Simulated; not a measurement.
A set of 12 reactions (group exchange), with CCSD(T)/CBS values in kJ/mol:

```
                                                                 reaction     ΔE
         `[OH][GeH]([F])[CH2]Cl` + `CCCl` → `CC(Cl)CCl` + `[OH][GeH2][F]`   11.2
          `O=C[CH2][ZnH]` + `C/C=C(\F)OC` → `C/C=[C](/F)[ZnH]` + `COCC=O`   56.7
                                  `N[SiH2]C=O` + CH₄ → `C[SiH2]N` + `C=O`   -7.7
                        `C=CC(=C)F` + `[InH3]` → `C=[C](F)[InH2]` + `C=C`    9.1
                          `BB[SiH2]C` + `B[SeH]` → `BBB[SeH]` + `C[SiH3]`  -15.4
                          `C#CCCCCCCC` + `O=CO` → `CCCC(=O)O` + `C#CCCCC`  -31.4
`O[SiH2][SiH2]O[SiH3]` + `C[SiH2]O` → `O[SiH2]C[SiH2]O` + `[SiH3]O[SiH3]`  -39.7
          `F[SiH](Br)N[SiH3]` + `CN(C)C` → `CN(C)[SiH3]` + `CN[SiH](F)Br`   33.2
                          `O[SiH2]F` + `CC(F)F` → `CC(F)(F)[SiH2]F` + H₂O  143.2
                                  `CCBN[SiH3]` + CH₄ → `CBN[SiH3]` + `CC`   -0.1
`BN[SiH2]Cl` + `C=C[Si](Cl)(Cl)Cl` → `Cl[SiH2]/C=C\[Si](Cl)(Cl)Cl` + `BN`   61.0
                                    `N[SiH2]P` + `CC` → `CC[SiH2]P` + NH₃   47.6
```

Isolated molecules relaxed with PBE0-D4/def2-TZVP; ΔE leaves out vibrations. CCSD(T)/CBS adds triple-zeta CCSD(T) − MP2 to the extrapolated MP2 energy (def2 sets, frozen cores). This one scheme is used for every species. Double bonds are as drawn, so ΔE can hold a change between cis and trans. DFT in def2-TZVPP. B3LYP here is the variant with VWN-RPA as its local correlation; programs differ in this. def2 core potentials past Kr. For Br, Ge, In, Se outer-core shells are correlated without core-valence functions, which leaves a few kJ/mol of doubt a bond. Scalar relativity is left out up to krypton. One conformer a species, not always the lowest.

Q: Give the mean, mean absolute and largest difference (level minus CCSD(T)/CBS, kJ/mol) for: PBE-D4, r2SCAN-D4, PBE0-D4, ωB97X-V, B2PLYP, r2SCAN, B3LYP, HF/def2-TZVPP, SCS-MP2/def2-TZVPP, CCSD/def2-TZVPP, HF/def2-QZVPP, SCS-MP2/def2-QZVPP, HF/CBS(def2), MP2/CBS(def2). (An estimate is asked.)

A: the program gave:
| level | mean | mean absolute | largest |
| --- | --- | --- | --- |
| PBE-D4 | 0.5 | 7.1 | 17.0 |
| r2SCAN-D4 | 2.3 | 4.7 | 16.3 |
| PBE0-D4 | 1.2 | 5.3 | 15.3 |
| ωB97X-V | 0.2 | 2.3 | 7.1 |
| B2PLYP | 2.3 | 3.6 | 8.9 |
| r2SCAN | 2.6 | 4.8 | 15.8 |
| B3LYP | 3.3 | 5.7 | 10.5 |
| HF/def2-TZVPP | 4.9 | 9.0 | 29.0 |
| SCS-MP2/def2-TZVPP | 0.7 | 3.0 | 10.5 |
| CCSD/def2-TZVPP | 1.0 | 2.1 | 7.9 |
| HF/def2-QZVPP | 5.0 | 9.2 | 29.8 |
| SCS-MP2/def2-QZVPP | 0.5 | 2.5 | 8.4 |
| HF/CBS(def2) | 5.0 | 9.2 | 29.9 |
| MP2/CBS(def2) | -0.1 | 2.2 | -7.5 |

The largest T1 diagnostic in the set is 0.016, for `O=C[CH2][ZnH]` (customary mark 0.02).

CCSD(T)/CBS is a level of theory with its own doubt, and the functionals carry their triple-zeta basis error, so these figures describe this set and don't rank the functionals.

Wall times of runs on species here (3 to 25 atoms): PBE-D4/def2-TZVPP single point (46 runs), 0.25 to 8 s each on 2 to 4 threads, plus one NVIDIA H100 GPU for 5 of the runs; r2SCAN-D4/def2-TZVPP single point (46 runs), 0.45 to 9.5 s each on 2 to 4 threads, plus one NVIDIA H100 GPU for 5 of the runs; wB97X-V/def2-TZVPP single point (46 runs), 0.5 to 13 s each on 2 to 4 threads, plus one NVIDIA H100 GPU for 5 of the runs; PBE0-D4/def2-TZVP relaxation (46 runs), 0.8 s to 3.7 min each on 2 to 4 threads, plus one NVIDIA H100 GPU for 5 of the runs; MP2/def2-QZVPP single point (31 runs), 4.6 to 45 s each on 2 to 4 threads, plus one NVIDIA H100 GPU for 5 of the runs; PBE0-D4/def2-TZVP vibrational analysis (35 runs), 0.8 s to 4 min each on 2 to 4 threads, plus one NVIDIA H100 GPU for one of the runs. They ran on various AMD EPYC, Arm Neoverse and Intel Xeon processors (where recorded). Some hosts and some GPUs were shared with other jobs. The program was a development build.
